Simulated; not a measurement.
**Worked example: C2H6AlBr + C2H4Br2 → C3H9Al + CHBr3**

Species: C2H6AlBr `C[CH2][AlH][Br]`, singlet; C2H4Br2 (1,1-dibromoethane) `CC(Br)Br`, singlet; C3H9Al `C[CH2][AlH][CH3]`, singlet; CHBr3 (bromoform) `BrC(Br)Br`, singlet. The partners trade Br for CH3: Al–Br and C–CH3 bonds give way to Al–CH3 and C–Br.

Shapes, held fixed at every level: PBE0-D4/def2-TZVP. Flexible molecules stand in one conformer, not always the lowest. Programs: an electronic-structure code. The zero-point and thermal change to 298 K, harmonic and unscaled (PBE0-D4/def2-TZVP), is -9.5 kJ/mol.

At CCSD(T)/def2-TZVPP; 1 Eh = 2625.50 kJ/mol:

| species | energy (Eh) |
| --- | --- |
| C2H6AlBr | -2894.445642 |
| C2H4Br2 | -5223.890235 |
| C3H9Al | -361.506676 |
| CHBr3 | -7756.741522 |

Work out ΔH(298 K) of the reaction at this level.


1. Products less reactants: (-361.506676) + (-7756.741522) − [(-2894.445642) + (-5223.890235)] = 0.087679 Eh = +230.2 kJ/mol.
2. With the thermal change: +230.2 + (-9.5) = +220.7 kJ/mol.

Other levels give +204.7 (PBE-D4/def2-TZVPP) to +229.3 kJ/mol (BHLYP-D4/def2-TZVPP). No measured value is set beside it here. Relativity is left out for Br unless named. Correlated rows may include outer-core shells of Br, which these sets cover unevenly.

Run times: 36 timed runs behind this (inputs of 5 to 13 atoms) needed 1.4 s to 2.4 min of wall time each (median 3.9 s), on 4 threads of various Arm Neoverse and Intel Xeon processors (where recorded). Some hosts were shared, so the times are rough. The program was a development build.
